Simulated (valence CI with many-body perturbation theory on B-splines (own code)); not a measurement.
## Questions on Mc¹⁰⁹⁺

Level of theory: configuration interaction combined with many-body perturbation theory (CI+MBPT): four valence electrons over a frozen Dirac-Fock core [He], a basis of 9 s, 9 p, 8 d, 6 f, 3 g, 1 h functions for each j, with the one-electron correlation potential Σ1 (screened to all orders), the two-electron term Σ2, the three-electron term Σ3, Breit, model QED; selected single and double excitations, second order for the rest, scaled by the run's own slope (own B-spline code, finite nucleus).

No measured spectrum was set against this ion. As an estimate, large intervals hold to a few tenths of a per cent, small ones and those within an open d or f shell to about a per cent. The start configuration was taken from a lighter ion of the sequence.

Levels are named by their leading jj configuration (3d3/2^4 stands for four electrons in 3d with j = 3/2), which in mixed levels can hold well under half, so a name can repeat and another be missing.

Rates and lifetimes use the calculated energies. Strong lines usually hold to 10 to 20 %, long lifetimes can be off by a factor of two.

Question: What is the ground level?

Answer: (2s^2 2p1/2^2) J=0, composition 67 % 2s2.2p2 3P + 33 % 2s2.2p2 1S.

Question: Where does the other parity begin?

Answer: At (2s 2p1/2^2 2p3/2) J=2, 13584 eV.

Question: How well does LS coupling describe the low levels?

Answer: Among the lowest 20 levels the leading LS term, summed over configurations, holds 67 % on average. For single configurations the figures are 67 % in LS and 100 % in jj coupling. Terms mix most in the J = 1 level at 13759 eV, where the leading one holds 33 %.

Question: Among levels below 39297 eV, which E1 lines absorb most strongly from the ground level?

Answer: to (2s^2 2p1/2 3d3/2) J=1 at 0.03322 nm, f = 0.708; to (2s 2p1/2^2 2p3/2) J=1 at 0.09011 nm, f = 0.642; to (2s 2p1/2^2 3p1/2) J=1 at 0.03671 nm, f = 0.278.

Question: Name the longest-lived excited levels whose lifetime is computed, and their main decay.

Answer: (2s 2p1/2^2 2p3/2) J=2 at 13584 eV lives 5.79 ps, mostly by M2 to (2s^2 2p1/2^2) J=0; (2s^2 2p1/2 2p3/2) J=2 at 13083 eV lives 2.18 ps, mostly by E2 to (2s^2 2p1/2^2) J=0.

Question: What are the static dipole polarisabilities of the lowest levels?

Answer: (2s^2 2p1/2^2) J=0 3.52e-06 bohr³, of which the core gives 1.86e-08.

Question: What is the ionisation energy?

Answer: 56737 eV.

Cost: the run behind this took 30 s of wall time on one thread of Arm Neoverse N1. The host was shared with other jobs, which can slow a run.
